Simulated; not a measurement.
# Molecular dynamics of BH7OSi3

Input:

```yaml
crystal:
  periodic: [false, false, false]
  atoms:
    - { symbol: O, position_ang: [-0.052169, 1.06762, 2.90498] }
    - { symbol: Si, position_ang: [0.428105, 0.078219, 1.322026] }
    - { symbol: B, position_ang: [-0.556256, -1.486245, 1.017744] }
    - { symbol: Si, position_ang: [-0.792239, -0.530217, -0.586702] }
    - { symbol: Si, position_ang: [0.759741, -0.068129, -2.150907] }
    - { symbol: H, position_ang: [-0.66017, 1.808079, 2.49045] }
    - { symbol: H, position_ang: [1.06567, 1.303041, 2.080052] }
    - { symbol: H, position_ang: [-1.359204, -2.055788, 1.658219] }
    - { symbol: H, position_ang: [-2.129804, -0.29377, -1.136703] }
    - { symbol: H, position_ang: [2.103053, -0.320788, -1.651587] }
    - { symbol: H, position_ang: [0.567424, -0.883521, -3.343631] }
    - { symbol: H, position_ang: [0.702748, 1.3264, -2.569942] }
basis:
  gaussian: { orbitals: STO-3G }
hamiltonian:
  xc: pbe
  dispersion: d4
md:
  timestep: 0.5
  n_steps: 200
  ensemble: nve
  temperature: 100.0
  initial_velocities: maxwell_boltzmann
  seed: 9608
```

Launched with:

```bash
$ dft run input.yaml --threads 1 --pin off --max-ram 2048MiB --backend cpu --events-out ev --progress --plain --runs-dir out
```

It starts at the highest image of a converged band. Of that band: Neighbouring images differ by up to 2.0 eV, so the band resolves the path poorly. A vibrational analysis at the climbing image gives one clearly imaginary mode, 996i cm⁻¹: a first-order saddle point.

Output, in part (step lines, the closing report, with atoms numbered from 0):

```
md step     0: t =     0.00 fs  T =   100.0 K  F+E_penalty+E_count = -26138.32279231 eV  E_kin = 0.129260 eV  conserved = -26138.19353231 eV  (26 SCF iters)
md step     1: t =     0.50 fs  T =    97.5 K  F+E_penalty+E_count = -26138.31946822 eV  E_kin = 0.125984 eV  conserved = -26138.19348459 eV  (23 SCF iters)
md step     2: t =     1.00 fs  T =    90.5 K  F+E_penalty+E_count = -26138.31033841 eV  E_kin = 0.116996 eV  conserved = -26138.19334260 eV  (23 SCF iters)
md step     3: t =     1.50 fs  T =    80.8 K  F+E_penalty+E_count = -26138.29764384 eV  E_kin = 0.104494 eV  conserved = -26138.19314977 eV  (23 SCF iters)
md step     4: t =     2.00 fs  T =    70.7 K  F+E_penalty+E_count = -26138.28440912 eV  E_kin = 0.091439 eV  conserved = -26138.19296984 eV  (22 SCF iters)
md step     5: t =     2.50 fs  T =    62.3 K  F+E_penalty+E_count = -26138.27344661 eV  E_kin = 0.080585 eV  conserved = -26138.19286180 eV  (22 SCF iters)
md step     6: t =     3.00 fs  T =    56.9 K  F+E_penalty+E_count = -26138.26645058 eV  E_kin = 0.073598 eV  conserved = -26138.19285210 eV  (23 SCF iters)
md step     7: t =     3.50 fs  T =    54.7 K  F+E_penalty+E_count = -26138.26357730 eV  E_kin = 0.070648 eV  conserved = -26138.19292888 eV  (23 SCF iters)
[... lines left out ...]
Total energy: -26139.62858290 eV, -960.6136323450 hartree
Atom 0 at    -0.139703     1.107335     2.770796 Å, force    -0.172992    -0.055107     1.864550 eV/Å
Atom 1 at     0.400956     0.089628     1.507244 Å, force    -2.124031    -1.181233     0.280849 eV/Å
Atom 2 at    -0.516463    -1.448611     0.999133 Å, force     1.347042    -0.767086    -0.695593 eV/Å
Atom 3 at    -0.789341    -0.512159    -0.641892 Å, force    -0.342282    -1.109004     2.345605 eV/Å
Atom 4 at     0.749513    -0.064182    -2.202830 Å, force    -0.291191    -0.136155    -0.045841 eV/Å
Atom 5 at     0.743168     1.039426     3.346530 Å, force    -0.746173     0.620221    -0.194775 eV/Å
Atom 6 at     1.437094     0.922843     1.190424 Å, force     2.653001     0.977392    -1.955565 eV/Å
Atom 7 at    -0.941050    -2.267896     1.774445 Å, force    -0.550621     0.950115    -0.773821 eV/Å
Atom 8 at    -2.163499    -0.816710    -1.040956 Å, force     0.005077     0.509619    -0.642138 eV/Å
Atom 9 at     2.070396    -0.570026    -1.784637 Å, force    -0.414266     0.089082    -0.284252 eV/Å
Atom 10 at     0.201527    -0.776100    -3.388225 Å, force     0.638988     0.497988     0.303254 eV/Å
Atom 11 at     0.865327     1.387176    -2.417535 Å, force    -0.002552    -0.395833    -0.202273 eV/Å
Dipole moment:     0.389468     0.225392    -0.203730 e Å
```

The steps, from the saved trajectory:

| time (fs) | T (K) | potential energy less start (eV) | conserved less start (meV/atom) |
| --- | --- | --- | --- |
| 0.0 | 100 | 0.000 | 0.00 |
| 3.0 | 57 | 0.056 | 0.06 |
| 6.0 | 52 | 0.063 | 0.03 |
| 9.0 | 32 | 0.089 | 0.04 |
| 12.0 | 42 | 0.076 | 0.04 |
| 15.0 | 65 | 0.046 | 0.04 |
| 18.0 | 88 | 0.015 | 0.03 |
| 21.0 | 130 | -0.038 | 0.07 |
| 24.0 | 319 | -0.282 | 0.10 |
| 27.0 | 869 | -0.993 | 0.07 |
| 30.0 | 1544 | -1.869 | -0.24 |
| 33.0 | 1468 | -1.770 | -0.14 |
| 36.0 | 1069 | -1.253 | -0.01 |
| 39.0 | 876 | -1.004 | -0.11 |
| 42.0 | 486 | -0.500 | -0.12 |
| 45.0 | 579 | -0.620 | -0.05 |
| 48.0 | 1091 | -1.284 | -0.22 |
| 51.0 | 943 | -1.090 | 0.00 |
| 54.0 | 1110 | -1.306 | -0.01 |
| 57.0 | 1409 | -1.695 | -0.33 |
| 60.0 | 889 | -1.018 | 0.15 |
| 63.0 | 692 | -0.766 | -0.07 |
| 66.0 | 545 | -0.574 | 0.07 |
| 69.0 | 836 | -0.951 | 0.02 |
| 72.0 | 1323 | -1.582 | -0.10 |
| 75.0 | 1470 | -1.772 | -0.13 |
| 78.0 | 1199 | -1.421 | -0.02 |
| 81.0 | 988 | -1.147 | 0.06 |
| 84.0 | 1128 | -1.331 | -0.19 |
| 87.0 | 1046 | -1.221 | 0.14 |
| 90.0 | 1318 | -1.578 | -0.27 |
| 93.0 | 1049 | -1.226 | 0.07 |
| 96.0 | 1210 | -1.435 | -0.05 |
| 99.0 | 1287 | -1.538 | -0.29 |

The run went to its last step. The conserved energy stayed within 0.41 meV per atom of its start (net change -0.083 meV per atom), so the integration is sound. The system heated up, since it started high on the potential surface and ran downhill. A run of 0.1 ps of so small a system gives no equilibrium averages. The orbitals stay closed-shell, which can raise the energy where a bond breaks towards radicals; this wasn't checked here. Limits of this set-up: minimal basis.

The step under study would form O1–H7 and break Si2–H7. These pairs go: O1–H7 1.41 → 2.24 Å, Si2–H7 1.58 → 1.37 Å. In the last frame they stand as before the step (other bonds may differ from the relaxed reactants and products). It ends as one piece, BH7OSi3. Pairs count as bonded within 1.25 times the sum of covalent radii (0.12 Å more for H–H).

Last frame:

```xyz
12
Properties=species:S:1:pos:R:3
O -0.140 1.107 2.771
Si 0.401 0.090 1.507
B -0.516 -1.449 0.999
Si -0.789 -0.512 -0.642
Si 0.750 -0.064 -2.203
H 0.743 1.039 3.346
H 1.437 0.923 1.190
H -0.941 -2.268 1.774
H -2.163 -0.817 -1.041
H 2.070 -0.570 -1.785
H 0.202 -0.776 -3.388
H 0.865 1.387 -2.417
```

The run took 9.3 min on 1 thread of Arm Neoverse V1, with other jobs on the host, peak memory 0.097 GiB.
